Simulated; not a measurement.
`CC(C)(C)[O][Ga]([F])[Cl]` + `CCO` → `CC[O][Ga]([F])[Cl]` + `CC(C)(C)O`  (ligand exchange at a Ga–O bond)

Gas-phase electronic energies from the program, PBE0-D4/def2-TZVP geometries. CCSD(T)/CBS adds triple-zeta CCSD(T) − MP2 to the extrapolated MP2 energy (def2 sets, frozen cores). Functionals use def2-TZVPP. For Ga outer-core shells are correlated without core-valence functions, which leaves a few kJ/mol of doubt a bond. Scalar relativity is left out up to krypton. One conformer a species, not always the lowest.

| level | ΔE (kcal/mol) |
| --- | --- |
| r2SCANh-D4 | 0.9 |
| MP2/def2-TZVPP | 1.3 |
| SCS-MP2/def2-TZVPP | 1.0 |
| HF/def2-QZVPP | -0.5 |

Problem. What does CCSD(T)/CBS give? (Best estimate.)

Solution. Computed: +1.1 kcal/mol. The listed levels differ from it by -0.2, 0.2, -0.1, -1.6 kcal/mol.

Largest T1 diagnostic among the species: 0.013.

Leaving LDA and LC-ωPBE aside and taking each functional with its dispersion term where it has one, the values, not all of them listed here, spread over 0.8 kcal/mol, from B2PLYP to BLYP-D4. LDA lies +0.9 kcal/mol from PBE without D4. In def2-TZVPP, CCSD(T) changes the Hartree–Fock value by +1.7 kcal/mol (the triples alone add +0.3 kcal/mol) and MP2 changes it by +1.8 kcal/mol.

CCSD(T)/CBS has its own doubt, a few kJ/mol and more with outer-core shells, so smaller differences from it don't rank the levels.

Wall times of runs on species here (9 to 17 atoms): BLYP-D4/def2-TZVPP single point (4 runs), 1.6 to 11 s each on 2 to 4 threads, plus one NVIDIA H100 GPU for 2 of the runs; PBE0-D4/def2-TZVP vibrational analysis (2 runs), 63 s to 2 min each on 2 threads, plus one NVIDIA H100 GPU for one of the runs. They ran on AMD EPYC 7R13 or Arm Neoverse V1 (where recorded). Some hosts and some GPUs were shared, so the times are rough. The program was a development build.
